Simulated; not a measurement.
Results of a calculation; reference values are marked as such.
Species: the americium ion Am43+. Configuration: [Kr] 4d10 4f5 5f1 (not the ground configuration). Code: a radial shooting solver on a logarithmic mesh with Libxc functionals. Model: scalar-relativistic Kohn-Sham, LDA (Slater exchange, VWN5 correlation), spin-polarised, spherical densities, finite nucleus; open shells are filled with parallel spins first (spin-orbit coupling, left out, can overturn this in heavy ions); Fermi nuclear charge, rms radius 5.9048 fm.

Local quantities along the radius. ELF = 1/(1 + alpha^2) is the electron localisation function; alpha = (tau - tau_W)/tau_unif compares the Pauli kinetic energy density with that of the uniform gas (summed over spins). tau is taken from the large components.

```
   r/bohr * ELF (the largest magnitude, 1, reaches the edge; | marks zero)
 0.001013 |                                                      *
 0.001151 |                                                      *
 0.001308 |                                                      *
 0.001499 |                                                      *
 0.001703 |                                                      *
 0.001936 |                                                      *
   0.0022 |                                                      *
 0.002501 |                                                      *
 0.002865 |                                                      *
 0.003256 |                                                      *
 0.003701 |                                                      *
 0.004207 |                                                      *
 0.004819 |                                                      *
 0.005477 |                                                     *
 0.006225 |                                                     *
 0.007075 |                                                    *
 0.008042 |                                                  *
 0.009213 |                                               *
  0.01047 |                                          *
   0.0119 |                                   *
  0.01353 |                           *
  0.01537 |                     *
  0.01761 |                  *
  0.02002 |                  *
  0.02275 |                     *
  0.02586 |                           *
  0.02939 |                                 *
  0.03367 |                                      *
  0.03827 |                                        *
  0.04349 |                                       *
  0.04943 |                                   *
  0.05618 |                            *
  0.06437 |                     *
  0.07316 |                   *
  0.08315 |                      *
   0.0945 |                             *
   0.1074 |                                    *
   0.1231 |                                       *
   0.1399 |                                    *
    0.159 |                           *
   0.1807 |                 *
   0.2053 |               *
   0.2352 |                       *
   0.2674 |                                  *
   0.3039 |                                        *
   0.3454 |                                        *
   0.3957 |                                    *
   0.4497 |                         *
   0.5111 |          *
   0.5809 |   *
   0.6603 | *
   0.7564 |*
   0.8597 |*
   0.9771 *
    1.111 *
    1.262 *
    1.446 *
    1.644 *
```

On this mesh the ELF has minima near r = 0.018, 0.073, 0.21 bohr, which separate the shells, and maxima near 0.038 (0.74), 0.12 (0.72), 0.35 (0.75).

Timing: the run behind this took 0.3 s of wall time on one thread (processor not recorded).
